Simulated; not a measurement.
Task: Coherent X-ray form factor from a spherical all-electron density. All-electron calculation, scalar-relativistic Kohn-Sham, LDA (Slater exchange, VWN5 correlation), spin-polarised, spherical densities, finite nucleus; Fermi nuclear charge, rms radius of each element as measured or else 0.836 A^(1/3) + 0.57 fm. Program: a radial shooting solver on a logarithmic mesh with Libxc functionals.

| sin(theta)/lambda (1/angstrom) | f0 (electrons) |
|---|---|
| 0.05 | 84.962 |
| 0.1 | 82.127 |
| 0.15 | 78.173 |
| 0.2 | 73.821 |
| 0.25 | 69.574 |
| 0.3 | 65.656 |
| 0.4 | 58.846 |
| 0.5 | 53.024 |
| 0.6 | 47.914 |
| 0.8 | 39.604 |
| 1 | 33.340 |
| 1.25 | 27.249 |
| 1.5 | 22.498 |
| 2 | 16.533 |

The species is in the configuration that NIST lists as its ground one. Which atom or ion scatters so?

Result: The radium ion Ra2+, [Rn]. Extrapolating in s^2 from the first two rows gives f0(0) = 85.9, near the electron count 86; among species with that count, the fall with angle is slower the higher Z, and the table is that of Z = 88; from so few rows the species is fixed only to a neighbour or two.

Run time: the calculation behind this took 0.31 s on one thread (processor not recorded).
